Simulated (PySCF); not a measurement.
Symmetry of computed structures. Level of theory: PBE0/pcSseg-1 in PySCF (dipole) on a GFN2-xTB geometry, gas phase. The symmetry is that of the one conformer found, every atom within 0.08 Å of its image; none is proved a minimum here.

(1) `[CH2:1]1[CH2:2][O:3][CH2:4][CH2:5][O:6]1` with O6–C1–C2–O3 -57°, C1–C2–O3–C4 57°, C2–O3–C4–C5 -57°, O3–C4–C5–O6 57° (1,4-dioxane): symmetry, top, dipole?

(2) `[O:1]=[P:2]1([c:3]2[cH:4][cH:5][cH:6][s:7]2)[CH2:8][CH2:9][CH2:10]1` with O1–P2–C3–C4 0°, O1–P2–C8–C9 134°, P2–C8–C9–C10 -17°, C8–C9–C10–P2 17°, O1–P2–C10–C9 -134°: symmetry, top, dipole?

(3) `[O:1]=[CH:2][NH:3][SiH2:4][SiH3:5]` with O1–C2–N3–Si4 0°, C2–N3–Si4–Si5 0°: symmetry, top, dipole?

(4) What symmetry has `[cH:1]1[cH:2][cH:3][c:4]([PH:5][CH:6]2[CH2:7][CH2:8]2)[n:9][cH:10]1` with C3–C4–P5–C6 -60°, C4–P5–C6–C7 100°?

## Answers

(1) C2h; asymmetric top; symmetry number 2; 4 operations, which sort the 14 atoms into 4 sets; dipole forbidden by symmetry (computed 0.00 D); A, B, C = 5150, 4676, 2756 MHz.

(2) Cs; asymmetric top; symmetry number 1; 2 operations, which sort the 19 atoms into 16 sets; dipole 3.70 D, in the ab plane, which is the mirror; A, B, C = 1903, 809.6, 632.5 MHz; heavy atoms equivalent by symmetry: C8/C10.

(3) Cs; asymmetric top; symmetry number 1; 2 operations, which sort the 12 atoms into 10 sets; dipole 3.51 D, in the ab plane, which is the mirror.

(4) C1; near-prolate asymmetric top; symmetry number 1; this conformer is chiral (no improper operation); dipole 2.57 D; A, B, C = 2866, 676.8, 587.9 MHz.

Run times: 4 timed runs behind this (PBE0/pcSseg-1 NMR shielding; inputs of 12 to 20 atoms) needed 9.8 s to 2.5 min of wall time each, on one thread of Arm Neoverse V1 (where recorded). Some hosts were shared with other jobs, which can slow a run.
